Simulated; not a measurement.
Values are calculated unless marked as measured or tabulated.
The mean radii <r> (bohr) of the occupied orbitals of an atom or ion are listed with their occupations. Code: a radial shooting solver on a logarithmic mesh with Libxc functionals. Model: scalar-relativistic Kohn-Sham, LB94 model potential, spin-polarised, spherical densities, finite nucleus; Fermi nuclear charge, rms radius of each element as measured or else 0.836 A^(1/3) + 0.57 fm.

orbital  occ.      <r>
1s up       1  0.01431
1s down     1  0.01431
2s up       1  0.06012
2s down     1  0.06012
2p up       3  0.05552
2p down     3  0.05552
3s up       1   0.1551
3s down     1   0.1551
3p up       3   0.1585
3p down     3   0.1585
3d up       5   0.1439
3d down     5   0.1439
4s up       1   0.3379
4s down     1   0.3379
4p up       3   0.3625
4p down     3   0.3625
4d up       5   0.3768
4d down     5   0.3768
4f up       7   0.3767
4f down     7   0.3767
5s up       1   0.7084
5s down     1   0.7090
5p down     3   0.7979
5p up       3   0.7968
5d down     5   0.9371
5d up       5   0.9351
6s up       1    1.428

Name the element and its charge. Open shells, if any, are filled with parallel spins first.

Answer. Z = 89, actinium, charge +10: Ac10+ in [Xe] 4f14 5d10 6s1. The 1s radius gives Z: for a bare nucleus <r> = (2 gamma + 1)/(2Z) with gamma = sqrt(1 - (Z/c)^2), 0.01416 bohr for Z = 89, and screening makes it slightly larger (0.01431 here). The occupations add up to 79, and the charge is Z minus that.

Timing: the run behind this took 0.31 s (wall time) on one thread (processor not recorded).
